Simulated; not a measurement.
All-electron atom: Br2+ in [Ar] 3d10 4s2 4p3. Calculated with a radial shooting solver on a logarithmic mesh with Libxc functionals: scalar-relativistic Kohn-Sham, PBE, spin-unpolarised, spherical densities, finite nucleus; Fermi nuclear charge, rms radius 4.1629 fm.

X-ray form factor f0, the Fourier transform of the density (f0(0) = 33):

sin(theta)/lambda (1/angstrom),f0 (electrons)
0.05,32.549
0.1,31.311
0.15,29.569
0.2,27.634
0.25,25.730
0.3,23.967
0.4,20.904
0.5,18.274
0.6,15.914
0.8,11.991
1,9.275
1.25,7.293
1.5,6.217
2,4.919

Timing: the calculation behind this took 0.1 s (wall time) on one thread (processor not recorded).
